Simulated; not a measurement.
Q: Isoelectronic series with 20 electrons, all held in the configuration [Ar] 4s2, which need not be the ground one along the series. All-electron calculation, scalar-relativistic Kohn-Sham, PBE, spin-polarised, spherical densities, point nucleus. Program: a radial shooting solver on a logarithmic mesh with Libxc functionals. Total energies (hartree) and mean radii <r> (bohr):

ion    E (hartree)      4s      3p       3s       2p
Ca      -680.32517   4.020   1.271    1.156   0.3278
Ni8+   -1493.18584   1.492  0.6796   0.6740   0.2149
Kr16+  -2642.77174  0.9696  0.4680   0.4750   0.1591
Ru24+  -4139.80337  0.7204  0.3569   0.3653   0.1258
Te32+  -5999.45783  0.5717  0.2878   0.2953   0.1037
Nd40+   -8241.8725  0.4721  0.2405   0.2464  0.08788
Er48+  -10893.4031  0.4001  0.2060   0.2101  0.07595
Os56+  -13988.6514  0.3453  0.1796   0.1818  0.06663
Po64+  -17573.7504  0.3019  0.1587   0.1590  0.05911
U72+   -21711.9589  0.2662  0.1417   0.1400  0.05290
Hs88+  -32058.4128  0.2099  0.1156   0.1093  0.04321
Lv96+  -38641.6003  0.1864  0.1053  0.09612  0.03933

Estimate the row of Fm80+.

A: E (hartree) -26493.9081; 4s 0.2361; 3p 0.1276; 3s 0.1237; 2p 0.04768.

Time and hardware: 13 timed runs behind this needed 0.1 to 0.12 s of wall time each (median 0.11 s), on one thread (processor not recorded).
